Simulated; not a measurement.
Results of a calculation; reference values are marked as such.
All-electron atom: Os in [Xe] 4f14 5d6 6s2. Level of theory: scalar-relativistic Kohn-Sham, BLYP, spin-unpolarised, spherical densities, point nucleus (a radial shooting solver on a logarithmic mesh with Libxc functionals).

Unscreened Slater integrals over Kohn-Sham orbitals (eV).

\begin{tabular}{lr}
integral & value \\ \hline
F0(6s,6s) & 8.2225 \\
F0(6s,5d) & 9.7065 \\
G2(6s,5d) & 2.6190 \\
F0(6s,5p) & 10.383 \\
G1(6s,5p) & 0.70359 \\
F0(6s,4f) & 10.900 \\
G3(6s,4f) & 0.27076 \\
F0(5d,5d) & 13.656 \\
F2(5d,5d) & 6.8599 \\
F4(5d,5d) & 4.4630 \\
F0(5d,5p) & 16.213 \\
F2(5d,5p) & 7.6232 \\
G1(5d,5p) & 8.9285 \\
G3(5d,5p) & 5.4808 \\
F0(5d,4f) & 18.107 \\
F2(5d,4f) & 3.9370 \\
F4(5d,4f) & 1.8043 \\
G1(5d,4f) & 1.3621 \\
G3(5d,4f) & 1.2288 \\
G5(5d,4f) & 0.96861 \\
F0(5p,5p) & 20.952 \\
F2(5p,5p) & 11.274 \\
F0(5p,4f) & 25.764 \\
F2(5p,4f) & 8.0986 \\
G2(5p,4f) & 3.3352 \\
G4(5p,4f) & 2.7488 \\
F0(4f,4f) & 44.921 \\
F2(4f,4f) & 21.975 \\
F4(4f,4f) & 13.920 \\
F6(4f,4f) & 10.053 \\
\end{tabular}

Derived for the open shells (J is the average intra-shell exchange parameter used in DFT+U). 5d: Racah B = F2/49 - 5 F4/441 = 0.08940 eV, C = 35 F4/441 = 0.3542 eV, C/B = 3.96, F4/F2 = 0.651, J = (F2 + F4)/14 = 0.8088 eV.

Cost: the run behind this took 0.21 s of wall time on one thread of Arm Neoverse N1. The host was shared with other jobs.
